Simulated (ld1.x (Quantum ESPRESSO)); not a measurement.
# polonium, TM: configuration errors across variants

Po (Z = 84), norm-conserving Troullier–Martins (Kleinman–Bylander form), made with ld1.x (Quantum ESPRESSO) 7.5 (LDA (PZ), fully relativistic). Core [Xe] 4f14 5d10, reference 6s2 6p2 (charge +2). Waves: 6p (bound): rc 1.80 bohr; 6s (bound): rc 1.70 bohr. Local part: the s channel. Core correction: Bessel-smoothed model core inside 1.05 bohr.

Open shells are filled in proportion to 2j + 1 (rel_dist='average').

All-electron excitation energies from the reference (eV): (1) 6s2 6p4 -27.108; (2) 6s2 6p3 -17.491; (3) 6s2 6p1 26.116; (4) 6s2 6p0 61.416; (5) 6s2 6p3.5 -23.227; (6) 6s1 6p5 -15.846; (7) 6s1 6p4 -5.549.

A true bound ghost makes a file unfit for plane-wave use even where its test errors are small: the radial tests pick states by their node count and pass the ghost by.

Errors AE − PS in meV (a dash: test not solved or not reliable):

```tsv
change	(1)	(2)	(3)	(4)	(5)	(6)	(7)	bound ghosts
base	-33	-14	-30	-173	-24	-8.7	-5.0	d
core correction Bessel-smoothed model core inside 0.94 bohr	-33	-14	-30	-173	-24	-8.7	-5.0	d
core correction Bessel-smoothed model core inside 1.12 bohr	-33	-14	-30	-173	-24	-8.7	-5.0	d
core correction Bessel-smoothed model core inside 1.46 bohr	-33	-14	-30	-173	-24	-8.7	-5.0	d
core correction Bessel-smoothed model core inside 1.76 bohr	-33	-14	-30	-172	-24	-8.5	-4.7	d
core correction Bessel-smoothed model core inside 2.02 bohr	-32	-13	-30	-170	-24	-7.9	-3.9	d
```

Question: Give the same row for: core correction none.

Answer: +43, +14, +27, +151, +28, +69, +39; bound ghosts: d.

Timing: 7 timed runs behind this took 2.1 to 2.9 s of wall time each (median 2.1 s), on one thread (processor not recorded).
